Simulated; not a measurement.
Consider the redistribution: `C[SiH2]CB(F)F` + `CBC=O` → `O=CB(F)F` + `CBC[SiH2]C`.

Isolated molecules relaxed with PBE0-D4/def2-TZVP; ΔE leaves out vibrations. CCSD(T)/CBS is the MP2 limit (def2-TZVPP, def2-QZVPP) plus CCSD(T) − MP2 in def2-TZVPP, frozen cores. Functionals use def2-TZVPP. B3LYP here is the variant with VWN-RPA as its local correlation; programs differ in this. One conformer a species, not always the lowest.

(1) Is it downhill or uphill in electronic energy at CCSD(T)/CBS, and by how much? (An estimate is asked.)

(2) What do these levels give: PBE-D4, PBE0-D4, B2PLYP, PBE, B3LYP, MP2/def2-TZVPP, SCS-MP2/def2-TZVPP, CCSD/def2-TZVPP, MP2/def2-QZVPP, SCS-MP2/def2-QZVPP, HF/CBS(def2), CCSD/CBS(def2)? (Best estimate.)

Largest T1 diagnostic among the species: 0.016.

Results:

(1) The calculation gave: Uphill: ΔE = +15.4 kJ/mol.

(2) Computed: PBE-D4 19.2, PBE0-D4 18.4, B2PLYP 17.8, PBE 20.1, B3LYP 20.0, MP2/def2-TZVPP 13.4, SCS-MP2/def2-TZVPP 13.1, CCSD/def2-TZVPP 14.5, MP2/def2-QZVPP 14.3, SCS-MP2/def2-QZVPP 14.0, HF/CBS(def2) 20.5, CCSD/CBS(def2) 16.2 kJ/mol.

In def2-TZVPP, CCSD(T) changes the Hartree–Fock value by −7.3 kJ/mol (the triples alone add −0.8 kJ/mol) and MP2 changes it by −7.5 kJ/mol.

Wall-clock times of runs on species here (6 to 16 atoms): PBE0-D4/def2-TZVPP single point (4 runs), 0.85 to 7 s each on 2 to 4 threads, plus one NVIDIA H100 GPU for one of the runs; PBE0-D4/def2-TZVP vibrational analysis (2 runs), 29 s to 5.1 min each on 2 threads. They ran on various AMD EPYC processors. The hosts and some GPUs were shared with other jobs. The program was a development build.
